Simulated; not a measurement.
Values are calculated unless marked as measured or tabulated.
Bk3+, configuration [Xe] 4f14 5d10 5f9 6s1 6p6 (not the ground configuration).

Code: a radial shooting solver on a logarithmic mesh with Libxc functionals. Model: scalar-relativistic Kohn-Sham, r2SCAN, spin-polarised, spherical densities, finite nucleus; open shells are filled with parallel spins first (spin-orbit coupling, left out, can overturn this in heavy ions); meta-GGA in the generalised Kohn-Sham scheme; Fermi nuclear charge, rms radius 5.82 fm (estimated from 0.836 A^(1/3) + 0.57 fm).

Energy parts (eV):
| part | energy |
|---|---|
| total | -872089.13 |
| kinetic | 1048860.18 |
| electron-nucleus | -2226431.60 |
| Hartree | 319617.90 |
| exchange-correlation | -14135.62 |

Orbitals (lengths in bohr, moments of r in powers of bohr; <r^-3> diverges for s and p1/2):
| orbital | occ. | eigenvalue (eV) | <r^4> | <r^2> | <r^-3> |
|---|---|---|---|---|---|
| 1s up | 1 | -132230.5 | 1.472e-07 | 0.0002247 | - |
| 1s down | 1 | -132230.4 | 1.472e-07 | 0.0002247 | - |
| 2s up | 1 | -25299.76 | 0.00001960 | 0.003331 | - |
| 2s down | 1 | -25299.72 | 0.00001960 | 0.003331 | - |
| 2p up | 3 | -20616.30 | 0.00001889 | 0.003069 | 59730 |
| 2p down | 3 | -20616.25 | 0.00001889 | 0.003069 | 59730 |
| 3s up | 1 | -6532.127 | 0.0006882 | 0.02133 | - |
| 3s down | 1 | -6531.169 | 0.0006880 | 0.02133 | - |
| 3p up | 3 | -5244.096 | 0.0008570 | 0.02339 | 14820 |
| 3p down | 3 | -5243.085 | 0.0008568 | 0.02339 | 14830 |
| 3d up | 5 | -4211.888 | 0.0006683 | 0.01960 | 1560 |
| 3d down | 5 | -4211.103 | 0.0006681 | 0.01959 | 1561 |
| 4s up | 1 | -1744.034 | 0.01350 | 0.09728 | - |
| 4s down | 1 | -1743.494 | 0.01351 | 0.09732 | - |
| 4p up | 3 | -1322.830 | 0.01924 | 0.1150 | 4012 |
| 4p down | 3 | -1322.442 | 0.01923 | 0.1151 | 4009 |
| 4d up | 5 | -927.9328 | 0.02387 | 0.1249 | 389.6 |
| 4d down | 5 | -927.4576 | 0.02384 | 0.1249 | 389.3 |
| 4f up | 7 | -521.8097 | 0.02538 | 0.1204 | 88.78 |
| 4f down | 7 | -520.9339 | 0.02529 | 0.1203 | 88.74 |
| 5s up | 1 | -418.9812 | 0.2324 | 0.4079 | - |
| 5s down | 1 | -416.2682 | 0.2292 | 0.4053 | - |
| 5p up | 3 | -286.6733 | 0.3877 | 0.5219 | 985.6 |
| 5p down | 3 | -282.9794 | 0.3806 | 0.5174 | 998.3 |
| 5d up | 5 | -153.9769 | 0.7604 | 0.7107 | 80.07 |
| 5d down | 5 | -149.3508 | 0.7475 | 0.7037 | 81.46 |
| 5f up | 7 | -33.1234 | 5.047 | 1.604 | 9.457 |
| 5f down | 2 | -28.3974 | 6.295 | 1.734 | 9.212 |
| 6s up | 1 | -85.1995 | 5.294 | 1.929 | - |
| 6s down | 0 | -80.1101 | 5.754 | 2.000 | - |
| 6p up | 3 | -52.6150 | 12.19 | 2.892 | 166.7 |
| 6p down | 3 | -49.2704 | 13.77 | 3.063 | 150.3 |

The highest occupied level is 5f down at -28.397 eV. The configuration is held as typed, so some empty levels lie below it. Spin moment in Bohr magnetons: 6. The electron density at the nucleus is 1.054e+07 e/bohr^3 (large components only). Summed over all electrons, <r^2> = 49.71 bohr^2, which gives a Langevin (diamagnetic) susceptibility term of -39.4 x 10^-6 cm^3/mol. The spin density at the nucleus is 2406 e/bohr^3 (1s 10, 2s 2, 3s -28, 4s 41, 5s -110, 6s 2492). The density falls to 0.001 e/bohr^3 at r = 3.41 bohr.

Timing: the run behind this took 0.3 s of wall time on one thread (processor not recorded).
